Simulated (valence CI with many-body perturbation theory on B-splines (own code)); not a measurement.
## Energy levels of Bk90+

Method: relativistic CI+MBPT: five valence electrons over a frozen Dirac-Fock core [He], radial functions for each j: 9 s, 9 p, 8 d, 6 f, 3 g, 1 h, with the one-electron correlation potential Σ1 (screened to all orders), the two-electron term Σ2, the three-electron term Σ3, Breit, model QED; selected single and double excitations, second order for the rest, scaled by the run's own slope (own B-spline code, finite nucleus).

The last digits are not significant, and no measured levels were compared; by estimate large intervals hold to a few tenths of a per cent, small ones and those within an open d or f shell to about a per cent. Among the levels kept, up to 1900 cm⁻¹ of a level comes from second order outside the variational space, and about a tenth of that is noise between levels of different J, which matters for small intervals.

Levels 1 to 36 of 36, with energies above the lowest level, (2s^2 2p1/2^2 2p3/2) J=3/2. "Leading %" is the weight of the configuration and term that name the level; weights of strongly mixed levels are sums over their largest components and can fall short, so below about 35 % the name and the second component can differ from the true leading terms, or belong to a minority configuration. In the jj column 3d3/2^4 stands for four electrons in 3d with j = 3/2. Lifetimes count E1, E2, E3, M1 and M2 decay at the calculated energies, and are blank where another channel may lead or the interval is too uncertain; long ones can be off by a factor of two.

```csv
No.,Configuration,Term,J,E (Ry),Leading %,Lifetime,g,Leading jj
1,2s2 2p3,2P°,3/2,0.0,50,,1.276,2s^2 2p1/2^2 2p3/2 (100 %)
2,2s2 2p3,4S°,3/2,378.3,56,863 fs,1.410,2s^2 2p1/2 2p3/2^2 (100 %)
3,2s2 2p3,2D°,5/2,379.7,100,4.67 ps,1.130,2s^2 2p1/2 2p3/2^2 (100 %)
4,2s2 2p3,2P°,1/2,386.0,100,1.62 ps,0.569,2s^2 2p1/2 2p3/2^2 (100 %)
5,2s 2p4,4P,5/2,418.4,68,19.2 fs,1.403,2s 2p1/2^2 2p3/2^2 (100 %)
6,2s 2p4,2S,1/2,430.1,66,5.75 fs,1.925,2s 2p1/2^2 2p3/2^2 (100 %)
7,2s 2p4,2P,3/2,430.2,54,2.97 fs,1.143,2s 2p1/2^2 2p3/2^2 (100 %)
8,2s2 2p3,2P°,3/2,766.0,50,298 fs,1.265,2s^2 2p3/2^3 (99 %)
9,2s 2p4,4P,3/2,800.3,87,5.99 fs,1.570,2s 2p1/2 2p3/2^3 (100 %)
10,2s 2p4,2D,5/2,803.5,68,6.06 fs,1.253,2s 2p1/2 2p3/2^3 (100 %)
11,2s 2p4,2P,1/2,811.7,66,2.49 fs,1.305,2s 2p1/2 2p3/2^3 (100 %)
12,2s 2p4,2D,3/2,811.8,57,2.52 fs,0.962,2s 2p1/2 2p3/2^3 (100 %)
13,2p5,2P°,3/2,856.1,99,2.02 fs,1.271,2p1/2^2 2p3/2^3 (99 %)
14,2s2 2p2 3s,4P,1/2,1093.9,45,1.03 fs,1.967,2s^2 2p1/2^2 3s (100 %)
15,2s2 2p2 3p,2P°,1/2,1106.1,48,67.7 fs,0.626,2s^2 2p1/2^2 3p1/2 (100 %)
16,2s 2p4,4P,1/2,1193.3,42,2.94 fs,1.881,2s 2p3/2^4 (100 %)
17,2s2 2p2 3p,2P°,3/2,1218.9,36,29.0 fs,1.307,2s^2 2p1/2^2 3p3/2 (100 %)
18,2s2 2p2 3d,2D,3/2,1227.9,44,1.25 fs,0.771,2s^2 2p1/2^2 3d3/2 (100 %)
19,2p5,2P°,1/2,1238.2,100,1.50 fs,0.569,2p1/2 2p3/2^4 (100 %)
20,2s2 2p2 3d,2D,5/2,1254.2,38,220 as,1.175,2s^2 2p1/2^2 3d5/2 (100 %)
21,2s2 2p2 3s,4P,3/2,1474.8,88,1.74 fs,1.629,2s^2 2p1/2 2p3/2 3s (100 %)
22,2s2 2p2 3s,2P,1/2,1475.9,67,772 as,1.270,2s^2 2p1/2 2p3/2 3s (100 %)
23,2s2 2p2 3s,2D,5/2,1476.0,66,1.54 fs,1.271,2s^2 2p1/2 2p3/2 3s (100 %)
24,2s2 2p2 3s,2D,3/2,1476.9,64,811 as,0.913,2s^2 2p1/2 2p3/2 3s (100 %)
25,2s2 2p2 3p,4P°,1/2,1486.7,50,102 fs,1.713,2s^2 2p1/2 2p3/2 3p1/2 (100 %)
26,2s2 2p2 3p,4D°,3/2,1487.1,53,88.2 fs,1.094,2s^2 2p1/2 2p3/2 3p1/2 (100 %)
27,2s2 2p2 3p,2F°,5/2,1487.8,51,74.0 fs,1.005,2s^2 2p1/2 2p3/2 3p1/2 (100 %)
28,2s2 2p2 3p,2P°,3/2,1493.5,43,49.0 fs,1.270,2s^2 2p1/2 2p3/2 3p1/2 (99 %)
29,2s 2p3 3s,4P°,5/2,1510.8,49,2.04 fs,1.545,2s 2p1/2^2 2p3/2 3s (100 %)
30,2s 2p3 3s,2P°,3/2,1514.1,36,876 as,1.375,2s 2p1/2^2 2p3/2 3s (99 %)
31,2s 2p3 3s,2P°,1/2,1521.3,44,732 as,0.814,2s 2p1/2^2 2p3/2 3s (100 %)
32,2s 2p3 3s,2P°,3/2,1522.6,40,1.44 fs,1.350,2s 2p1/2^2 2p3/2 3s (100 %)
33,2s 2p3 3p,2D,5/2,1523.9,27,568 as,1.280,2s 2p1/2^2 2p3/2 3p1/2 (100 %)
34,2s 2p3 3p,4P,3/2,1524.1,30,1.45 fs,1.604,2s 2p1/2^2 2p3/2 3p1/2 (100 %)
35,2s 2p3 3p,2P,1/2,1533.4,37,500 as,1.256,2s 2p1/2^2 2p3/2 3p1/2 (100 %)
36,2s 2p3 3p,2D,3/2,1533.5,36,754 as,0.943,2s 2p1/2^2 2p3/2 3p1/2 (100 %)
```

The ionisation energy to 2s2 2p2 3P_0 of the next ion comes out as 29793 eV (NIST: 29800 ± 300 eV (theoretical)). All 36 levels together are meant to be complete up to 1582.2 Ry.

Timing: the run behind this took 22 s of wall time on one thread of Arm Neoverse V2. The host was shared with other jobs, which can slow a run.
